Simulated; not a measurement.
Reactions of acetic acid, C2H4O2.

Gas-phase electronic energies from the program, PBE0-D4/def2-TZVP geometries. CBS: MP2 limit from def2 TZ/QZ plus the TZ coupled-cluster correction, frozen cores. This one scheme is used for every species, atoms too. Open shells (•) are unrestricted, without spin–orbit coupling. One conformer a species, not always the lowest.

(1) Order these by ΔE at CCSD(T)/CBS, lowest first. (Estimate.)
A. `CC(=O)O` → `[CH2]C(=O)O`• + H•
B. `CC(=O)O` → `O=[C]O`• + `[CH3]`•
C. `CC(=O)O` → `[CH2]` (triplet) + `O=CO`
D. `CC(=O)O` + NH₃ → `CC(N)=O` + H₂O
E. `CC(=O)O` + `NBO` → `CNBO` + `O=CO`
F. `CC(=O)O` + `O[SiH3]` → `O=C(O)O[SiH3]` + CH₄
G. `CC(=O)O` → `C=C(O)O`
H. `CC(=O)O` → `C[C]=O`• + `[OH]`•

Largest T1 diagnostic: 0.022, for `O=[C]O`•.

Answers

(1) F (-13.7 kJ/mol), D (+0.8 kJ/mol), E (+65.8 kJ/mol), G (+111.1 kJ/mol), B (+424.3 kJ/mol), A (+446.2 kJ/mol), C (+465.6 kJ/mol), H (+479.1 kJ/mol).

Wall times of runs on species here: PBE0-D4/def2-TZVP vibrational analysis (17 runs), 0.8 s to 2.9 min each. They ran on 2 to 4 threads of various AMD EPYC and Arm Neoverse processors (where recorded). Some shared hosts; development build.
